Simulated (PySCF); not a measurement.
# Static response to an electric field

C5H4Cl2F2.
Atom-mapped SMILES: `[F:1][CH:2]([F:3])[C@H:4]([Cl:5])[C:6]#[C:7][CH2:8][Cl:9]` (hydrogens: H10 on C2; H11 on C4; H12, H13 on C8)

Cartesian coordinates in Å at the GFN2-xTB level; atoms count from 1:
```xyz
13
C5H4Cl2F2 angstrom
F      3.3378   -0.1405   -0.5562
C      2.0340   -0.4467   -0.4017
F      1.5720   -0.7593   -1.6342
C      1.2582    0.7525    0.1567
Cl     1.8875    1.0923    1.8119
C     -0.1526    0.4656    0.2186
C     -1.3273    0.2387    0.3183
C     -2.7176   -0.1115    0.4146
Cl    -2.8832   -1.9048    0.5010
H      1.9563   -1.3393    0.2367
H      1.4608    1.6355   -0.4575
H     -3.1600    0.2960    1.3247
H     -3.2702    0.2219   -0.4649
```

Level: wB97X-D/def2-SVPD (PySCF), static field, nuclei fixed, core orbitals frozen in the response. The polarisability tensor in these axes (au):

```
x   113.74  14.53   2.26
y    14.53  81.24   4.00
z     2.26   4.00  76.24
```

**Question.** Diagonalise the tensor; give its mean and Δα, where Δα² is half the sum of the squared differences of the eigenvalues.

**Answer.** Principal values 72.90, 78.74 and 119.58 au; mean 90.41 au = 13.40 Å³ = 14.91 × 10⁻⁴⁰ C²·m²/J; Δα = 44.05 au (49 % of the mean).

**Question.** What is the dipole moment, and where does it point?

**Answer.** (-1.83, 1.48, 0.14) D, 2.36 D in size, pointing from the negative to the positive side. Measured along this direction, the outermost atoms are F1 at the negative end and H12 and H13 at the positive end.

**Question.** Estimate the molar refractivity from the static electronic polarisability.

**Answer.** Lorentz–Lorenz: R = (4π/3)N_A α = 2.5225 cm³/(mol·Å³) × 13.40 Å³ = 33.8 cm³/mol, in the limit of long wavelengths.

**Question.** Form Σ f/ω² (atomic units) for the 8 lowest TDDFT singlets, given as eV and f, and set it beside the mean polarisability, which is this sum over all singlets: 5.88, 0.0007; 6.11, 0.0065; 6.23, 0.0050; 6.76, 0.0774; 6.82, 0.0121; 6.91, 0.0013; 6.97, 0.0028; 7.65, 0.4271.

**Answer.** They add up to 7.15 au, 7.9 % of the 90.41 au; the largest single term is 5.41 au, from the state at 7.65 eV. Terms in order: 0.01, 0.13, 0.09, 1.25, 0.19, 0.02, 0.04, 5.41 au. Higher excitations give the rest. The strengths listed sum to 0.533.

**Question.** In a dilute gas of rigid molecules at 273 K, how does the orientational term μ²/3kT compare with the electronic polarisability?

**Answer.** In Gaussian units μ²/3kT = 49.29 Å³ against 13.40 Å³, a ratio of 3.68; the Debye molar polarisation (4π/3)N_A(α + μ²/3kT) is 158.1 cm³/mol, leaving out the vibrational part.

One conformer (not necessarily the lowest) at the GFN2-xTB geometry, without solvent, vibrations or thermal averaging.

The TDDFT wB97X-D/def2-SVPD run behind this (13 atoms in its input) needed 53 s of wall time on one thread (processor not recorded).
